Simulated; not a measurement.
Cu3+, 26 electrons, occupied as [Ne] 3s2 3p5 3d8 4s1 (not the ground configuration). Method: non-relativistic Kohn-Sham, PBE, spin-polarised, spherical densities, point nucleus; open shells are filled with parallel spins first; computed with a radial shooting solver on a logarithmic mesh with Libxc functionals.

Unscreened Slater integrals over Kohn-Sham orbitals (eV). They are taken over the spin-up orbitals. Empty in this configuration: 4p.

integral     value
F0(4s,4s)   12.247
F0(4s,3d)   15.396
G2(4s,3d)   1.6093
F0(4s,3p)   15.574
G1(4s,3p)   1.1247
F0(4s,3s)   15.618
G0(4s,3s)  0.82437
F0(4s,4p)   11.424
G1(4s,4p)   7.7185
F0(3d,3d)   31.121
F2(3d,3d)   14.686
F4(3d,3d)   9.1947
F0(3d,3p)   32.255
F2(3d,3p)   15.433
G1(3d,3p)   18.919
G3(3d,3p)   11.607
F0(3d,3s)   32.669
G2(3d,3s)   14.380
F0(3d,4p)   13.778
F2(3d,4p)   3.2279
G1(3d,4p)   1.2163
G3(3d,4p)   1.0961
F0(3p,3p)   33.733
F2(3p,3p)   16.925
F0(3p,3s)   34.161
G1(3p,3s)   22.633
F0(3p,4p)   13.913
F2(3p,4p)   2.9268
G0(3p,4p)  0.75914
G2(3p,4p)  0.88475
F0(3s,3s)   34.634
F0(3s,4p)   13.944
G1(3s,4p)  0.85123
F0(4p,4p)   10.771
F2(4p,4p)   5.7524

Derived for the open shells (J is the average intra-shell exchange parameter used in DFT+U). 3p: J = F2/5 = 3.385 eV. 3d: Racah B = F2/49 - 5 F4/441 = 0.1955 eV, C = 35 F4/441 = 0.7297 eV, C/B = 3.73, F4/F2 = 0.626, J = (F2 + F4)/14 = 1.706 eV.

The calculation behind this needed 0.11 s on one thread (processor not recorded).
